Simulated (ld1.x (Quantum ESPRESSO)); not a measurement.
**PBE ultrasoft dataset for Th (Z = 90), scalar-relativistic all-electron reference.**

thorium (Th), ultrasoft, made with ld1.x (Quantum ESPRESSO) 7.5 (PBE, scalar-relativistic). Core [Xe] 4f14 5d10, reference 5f0 6s2 6p6 6d2 7s1 7p0 (charge +1). Waves: 6s (bound): rcut 2.10, rcutus 2.50 bohr; 7s (bound): rcut 2.10, rcutus 2.50 bohr; 6p (bound): rcut 2.40, rcutus 3.05 bohr; 7p (bound, empty): rcut 2.40, rcutus 3.05 bohr; 6d (bound): rcut 3.65, rcutus 4.40 bohr; 6d channel at 0.45 Ry: rcut 3.65, rcutus 4.40 bohr; 5f (bound, empty): rcut 1.20, rcutus 1.50 bohr; 5f channel at 0.15 Ry: rcut 1.20, rcutus 1.50 bohr. Local part: all-electron potential smoothed inside 1.75 bohr (lloc = -1). Core correction: a·sin(br)/r model core, default radius (core density twice the valence density). Augmentation charge: built from norm-conserving waves at rcut, not smoothed further.

All-electron outer shells of the reference configuration (PBE, scalar-relativistic, ld1.x):

```csv
shell,level (eV),outermost node (bohr),outermost maximum (bohr)
5p,-196.61,0.42,0.73
5d,-96.93,0.44,0.83
6s,-51.90,0.81,1.42
6p,-29.33,0.93,1.67
5f,-9.78,0.46,1.15
7s,-9.46,1.81,3.40
6d,-8.65,1.12,2.37
7p,-5.49,2.24,4.43
```

Problem. Does the generator finish with these settings?

Solution. No. ld1.x (Quantum ESPRESSO) 7.5 stopped with "chargeps: negative rho": the spherical valence density built from the smooth waves and the augmentation charge turned negative at some radius.

The calculation behind this lasted 0.71 s of wall time on one thread (processor not recorded).
